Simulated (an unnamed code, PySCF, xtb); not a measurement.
Energy difference R1 + R2 → P1, each structure at its B3LYP-D3(BJ)/def2-TZVP stationary point, reached from a drawn start (curvature not checked).
R1: H6OSi2 (SMILES [SiH3]O[SiH3]), charge 0, multiplicity 1.
P1, FH7OSi2 (SMILES F.[SiH3]O[SiH3]) (charge 0, multiplicity 1):
```xyz
11

O     -0.00498    -0.07628    -0.14050
Si     1.53564     0.12623     0.45701
H      1.56057    -0.31075     1.87067
H      2.43678    -0.69965    -0.36605
H      1.90859     1.55386     0.37175
Si    -1.54262     0.15172     0.45442
H     -2.47970    -0.22218    -0.61952
H     -1.73261    -0.70438     1.64514
H     -1.71527     1.57118     0.83341
H      0.00379    -0.57275    -1.79934
F      0.02992    -0.81700    -2.70710
```
R2: HF (SMILES F), charge 0, multiplicity 1.

P less R. No zero-point or thermal terms. One arrangement of each flexible species, with no search for the lowest. No counterpoise correction.

Cores are frozen in the correlated methods. CBS(a, b) extrapolates the correlation energy as X⁻³ and adds the Hartree–Fock energy of set b.

The values were computed with the unnamed code with Gaussian orbitals; PySCF for the D3/D4 terms; xtb for the GFN methods. No computed number here is a measurement.

The comparison value is -260.1 meV (MP2/CBS(aug-cc-pV(T+d)Z, aug-cc-pV(Q+d)Z) + ΔCCSD(T)/aug-cc-pV(T+d)Z). It is a level with limits of its own, not the exact answer.

Task: Order these levels by how close they come to the comparison value for the reaction energy, closest first: B97M-V/def2-TZVPPD, SVWN5/def2-TZVPPD, r2SCAN-D3(BJ)/def2-TZVPPD, GFN2-xTB, r2SCAN/def2-TZVPPD. Give each level's value less the comparison value.

Result: r2SCAN/def2-TZVPPD (-4.9 meV), r2SCAN-D3(BJ)/def2-TZVPPD (-20.1 meV), B97M-V/def2-TZVPPD (46.4 meV), GFN2-xTB (-79.4 meV), SVWN5/def2-TZVPPD (-177.9 meV)
